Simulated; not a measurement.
Reaction (formal exchange of groups at the Se–Si bond): `CO[Si](Cl)(Cl)[SeH]` + `C[BH][GeH3]` → `C[B]([GeH3])[SeH]` + `CO[SiH](Cl)Cl`

Computed with an electronic-structure code on PBE0-D4/def2-TZVP structures; ΔE is electronic, products minus reactants. CCSD(T)/CBS adds triple-zeta CCSD(T) − MP2 to the extrapolated MP2 energy (def2 sets, frozen cores). For Ge, Se outer-core shells are correlated without core-valence functions, which leaves a few kJ/mol of doubt a bond. Scalar relativity is left out up to krypton. One conformer a species, not always the lowest.

`CO[Si](Cl)(Cl)[SeH]`:

Cartesian coordinates in Å:
```
C -0.794 -0.239 -1.502
O 0.368 -0.623 -0.786
Si 0.856 0.003 0.620
Cl 1.029 2.038 0.506
Cl 2.701 -0.768 0.969
Se -0.647 -0.545 2.218
H -0.699 0.785 -1.869
H -0.896 -0.917 -2.349
H -1.687 -0.312 -0.874
H -0.233 0.577 3.068
```

`C[BH][GeH3]`:

```xyz
10

C    -1.033   -0.558    1.083
B     0.391   -0.232    0.571
Ge    0.770    0.677   -1.245
H    -1.132   -0.582    2.171
H    -1.181   -1.603    0.752
H    -1.847    0.017    0.639
H     1.340   -0.562    1.226
H     1.399    2.066   -1.001
H    -0.491    0.895   -2.107
H     1.784   -0.118   -2.091
```

`C[B]([GeH3])[SeH]`:

```xyz
11

C     0.023    0.659    1.347
B    -0.072    0.377   -0.184
Ge    0.144   -1.537   -0.943
Se   -0.392    1.730   -1.496
H     0.990    0.311    1.730
H    -0.727    0.064    1.881
H    -0.102    1.706    1.632
H     0.020   -1.602   -2.477
H    -0.921   -2.478   -0.346
H     1.519   -2.117   -0.558
H    -0.482    2.888   -0.586
```

`CO[SiH](Cl)Cl`:

Cartesian coordinates in Å:
```
C 1.319 -0.465 -0.118
O 0.210 -0.270 0.739
Si -1.216 0.369 0.339
Cl -0.985 2.275 -0.364
Cl -2.114 -0.723 -1.137
H 1.659 0.485 -0.538
H 2.123 -0.901 0.474
H 1.065 -1.148 -0.933
H -2.060 0.378 1.539
```

```json
{"level": "MP2/def2-TZVPP", "ΔE (kcal/mol)": "-11.6"}
{"level": "CCSD/CBS(def2)", "ΔE (kcal/mol)": "-9.9"}
```

Q: What does CCSD(T)/CBS give? (An estimate is asked.)

A: the program gave: -10.4 kcal/mol. The listed levels differ from it by -1.2, 0.5 kcal/mol.

Largest T1 diagnostic among the species: 0.012.

In def2-TZVPP, CCSD(T) changes the Hartree–Fock value by −2.9 kcal/mol (the triples alone add −0.5 kcal/mol) and MP2 changes it by −2.7 kcal/mol. The D4 term adds +0.9 kcal/mol with B3LYP and +0.5 kcal/mol with PBE0; it sums over pairs of atoms, weighted by their polarisabilities, and B3LYP, whose exchange is more repulsive, gets the larger term.

B3LYP here is the variant with VWN-RPA as its local correlation; programs differ in this.

CCSD(T)/CBS has its own doubt, a few kJ/mol and more with outer-core shells, so smaller differences from it don't rank the levels.

Wall times of runs on species here (9 to 11 atoms): PBE0-D4/def2-TZVPP single point (4 runs), 3.3 to 5.5 s each on 2 to 4 threads, plus one NVIDIA H100 GPU for one of the runs; PBE0-D4/def2-TZVP relaxation (4 runs), 27 to 72 s each on 2 to 4 threads, plus one NVIDIA H100 GPU for one of the runs; CCSD(T)/def2-TZVPP single point (4 runs), 16 s to 5.5 min each on 2 to 4 threads, plus one NVIDIA H100 GPU for one of the runs; PBE0-D4/def2-TZVP vibrational analysis (2 runs), 2.3 min each on 2 to 4 threads. They ran on AMD EPYC 7R13 or Arm Neoverse V1 (where recorded). Some hosts and some GPUs were shared, so the times are rough. The program was a development build.
